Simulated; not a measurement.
**Worked example: the barrier**

An elementary step of CH₆ClFSi, closed shell (CH₅ClSi ([CH3][SiH2][Cl]) + HF → CH₅FSi ([CH3][SiH2][F]) + HCl; bonds formed: Si1–F7, Cl2–H6; bonds broken: Si1–Cl2, H6–F7). “Start” is the structure reached by relaxing down from the saddle towards the reactants; PBE0-D4/def2-TZVP structures. The saddle:

Si1  (-0.510, 0.113, -0.529)
Cl2  (1.738, 0.677, -1.302)
H3  (-0.651, -0.522, -1.860)
H4  (-1.879, 0.629, -0.256)
C5  (0.032, -0.989, 0.855)
H6  (0.908, 1.800, -0.399)
F7  (-0.027, 1.925, 0.053)
H8  (-0.807, -1.627, 1.146)
H9  (0.878, -1.612, 0.566)
H10  (0.318, -0.394, 1.726)
(Å)

Computed with an electronic-structure code (basis: def2-TZVPP and def2-QZVPP); correlated methods freeze the cores.

Energies in eV:

| quantity | saddle | start |
| --- | --- | --- |
| Hartree–Fock, triple zeta (X = 3) | -24199.45620 | -24201.31994 |
| Hartree–Fock, quadruple zeta (X = 4) | -24200.23776 | -24202.09587 |
| MP2 correlation, X = 3 | -21.48570 | -20.99370 |
| MP2 correlation, X = 4 | -23.32177 | -22.81961 |
| CCSD(T) correlation, X = 3 | -23.51855 | -23.06225 |

Problem. Work out the barrier at the basis limit: extrapolate Hartree–Fock as E(X) = E∞ + A exp(−7.88 √X) and the MP2 correlation as E(X) = E∞ + B X^−2.97 (the exponents that Neese and Valeev fitted for def2-TZVPP and QZVPP), then add CCSD(T) − MP2 in triple zeta.

Solution. Each step is linear, so take the differences first (saddle − start): Hartree–Fock 1.86374 (X = 3) and 1.85811 (X = 4); MP2 correlation -0.49200 and -0.50216; CCSD(T) correlation -0.45630.
Two points give E∞ = E(4) + w [E(4) − E(3)], with w = 1/(exp(7.88 (2 − √3)) − 1) = 0.1377 for Hartree–Fock and w = 1/((4/3)^2.97 − 1) = 0.7407 for the correlation.
Hartree–Fock: 1.85811 + 0.1377 × (-0.00563) = 1.8573 eV.
MP2 correlation: -0.50216 + 0.7407 × (-0.01016) = -0.5097 eV.
CCSD(T) − MP2: -0.45630 − (-0.49200) = 0.0357 eV.
Sum: 1.8573 + (-0.5097) + 0.0357 = 1.3833 eV, or 31.90 kcal/mol. Plain CCSD(T) in triple zeta gives 1.4074 eV, so the larger basis shifts the result by -0.0241 eV.

The T1 diagnostic stays at or below 0.011.

Labels in which every atom is bracketed show which atoms are joined, not bond orders.

For scale, one of the runs: CCSD(T)/def2-TZVPP, 230 basis functions, launched by `dft run in.yaml --threads 4 --pin off --events-out ev --progress --plain --max-ram 9574MiB`. The run took 2.7 min on 4 CPU threads of an AMD EPYC (shared host), with 3.8 GiB of host memory at its peak.
